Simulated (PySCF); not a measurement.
C₄H₃NO, SMILES N#CC1=CCO1. Geometry: B3LYP-D3(BJ)/def2-SVP. This is a generated structure with no PubChem entry under its InChIKey; it may be hypothetical.

### Question
Give the equilibrium geometry at B3LYP-D3(BJ)/def2-SVP (PySCF confirms it by a frequency run) as Cartesian coordinates in Å, and its point group. (Estimate from the structure and the level; the computed values follow.)

### Answer
point group Cs.
```xyz
9

N      0.0319    -2.6631     0.0000
C     -0.0180    -1.5035     0.0000
C     -0.0997    -0.0821     0.0000
C     -1.0578     0.8690     0.0000
C      0.0745     1.8659     0.0000
O      1.0141     0.7363     0.0000
H     -2.1427     0.9010     0.0000
H      0.2063     2.4771     0.9066
H      0.2063     2.4771    -0.9066
```
Charge 0, spin multiplicity 1.
